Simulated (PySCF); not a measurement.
## Yb(II) with different ligands

Computed with PySCF 2.14.0, PBE0, def2-SVP on the ligands, density fitting, scalar-relativistic core potentials, no spin-orbit coupling, vacuum. The metal has def2-SVP with ECP28. Each complex is relaxed within the symmetry of a template of the same shape. Distances are means of the shortest metal–ligand contacts, charges and spins Mulliken's; removal energies are rigid, with the ligand's formal charge and no counterpoise, so too large; for an anion taken off a cation in vacuum most of it is the attraction of opposite charges, and multiply charged cations can part far more cheaply with an electron moved from ligand to metal. Ligands: NCS thiocyanate bound by N.

```
 complex  point group  M–first ligand (Å)  charge on M (e)  dipole (D)  HOMO–LUMO gap (eV)  removal of one first-named ligand (eV)  strongest infrared band, degenerate modes summed (cm⁻¹)  unstable modes (below −25 cm⁻¹)
 Yb(SH)2           C2               2.614             0.75        6.56                3.80                                    7.94                                                      276                                0
Yb(NCS)2          C2v               2.206             1.20        7.49                3.77                                    7.17                                                     2117                                0
   YbCl2          C2v               2.484             0.89        5.13                4.02                                    8.32                                                      314                                0
```

Problem. What does the calculation give for Yb(CH3)2?

Solution. point group: C2v, M–first ligand (Å): 2.421, charge on M (e): 0.90, dipole (D): 5.35, HOMO–LUMO gap (eV): 3.33, removal of one first-named ligand (eV): 8.47, strongest infrared band, degenerate modes summed (cm⁻¹): 397, unstable modes (below −25 cm⁻¹): 0.
```xyz
9

Yb    0.0000    0.0000   -0.4676
C     2.0412    0.0000    0.8341
H     3.0014    0.0000    0.2822
H     2.0741    0.8814    1.5052
H     2.0741   -0.8814    1.5052
C    -2.0412    0.0000    0.8341
H    -3.0014    0.0000    0.2822
H    -2.0741   -0.8814    1.5052
H    -2.0741    0.8814    1.5052
```

One start shape was tried for each, so a minimum needn't be the lowest isomer.

Time and hardware: 16 timed runs behind this (inputs of 3 to 9 atoms) took 1.2 s to 6.7 min of wall time each (median 50 s), on 2 to 4 threads of Arm Neoverse V1 or Intel Xeon at 2.5 GHz (Skylake/Cascade Lake). The hosts were shared, so the times are rough.
